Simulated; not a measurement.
Reactions of C3H6OSe (`C[Se]C(C)=O`).

Computed with an electronic-structure code on PBE0-D4/def2-TZVP structures; ΔE is electronic, products minus reactants. CBS: MP2 limit from def2 TZ/QZ plus the TZ coupled-cluster correction, frozen cores. This one scheme is used for every species, atoms too. DFT in def2-TZVPP. No spin–orbit coupling; open shells (•) take unrestricted orbitals. Spin–orbit coupling would lower the free atoms: a little for C, O; clearly for Se. Bonds to Se are less sure, by a few kJ/mol each and by 10 to 20 or more in all where they break to atoms, as the def2 sets lack core-valence functions. Scalar relativity is left out up to krypton. Each species was taken in one conformer, which may not be the lowest.

```tsv
reaction	MP2/CBS(def2) (eV)	B2PLYP (eV)	CCSD/CBS(def2) (eV)
`C[Se]C(C)=O` + `BCl` → `C[Se]BCl` + acetaldehyde	-0.87	-0.84	-0.90
`C[Se]C(C)=O` → 3 C• + 6 H• + O• + Se•	45.13	43.85	43.47
`C[Se]C(C)=O` + H₂ → `CC(=O)[SeH]` + CH₄	-0.65	-0.78	-0.76
`C[Se]C(C)=O` → `OC1([SeH])CC1`	1.07	1.27	1.07
`C[Se]C(C)=O` + `C=CC(=O)O` → methyl acrylate + `CC(=O)[SeH]`	0.48	0.37	0.40
`C[Se]C(C)=O` + `CCC(C)(C)O` → `CCC(C)(C)OC(C)=O` + `C[SeH]`	-0.27	-0.35	-0.37
`C[Se]C(C)=O` + `OBCl` → `CC(=O)OBCl` + `C[SeH]`	0.21	0.08	0.06
`C[Se]C(C)=O` + H₂ → `C[SeH]` + acetaldehyde	-0.06	-0.22	-0.29
`C[Se]C(C)=O` + `C[Se][SiH3]` → `C[Se][SiH2][Se]C` + acetaldehyde	-0.73	-0.63	-0.75
`C[Se]C(C)=O` + ethane → `CC[Se]C` + acetaldehyde	0.42	0.45	0.35
```

Give the CCSD(T)/CBS values in the same order. (Estimate.)

The program gave: -0.87, 44.28, -0.71, 1.12, 0.41, -0.34, 0.12, -0.18, -0.71, 0.40 eV.

Largest T1 diagnostic: 0.015, for `C=CC(=O)O`.

Wall-clock times of runs on species here (2 to 23 atoms): PBE0-D4/def2-TZVPP single point (19 runs), 0.05 to 23 s each on 2 to 5 threads, plus one NVIDIA H100 GPU for 3 of the runs; PBE0-D4/def2-TZVP vibrational analysis (14 runs), 0.15 s to 4 min each on 2 to 4 threads. They ran on various AMD EPYC, Arm Neoverse and Intel Xeon processors (where recorded). Some hosts and some GPUs were shared, and the program was a development build.
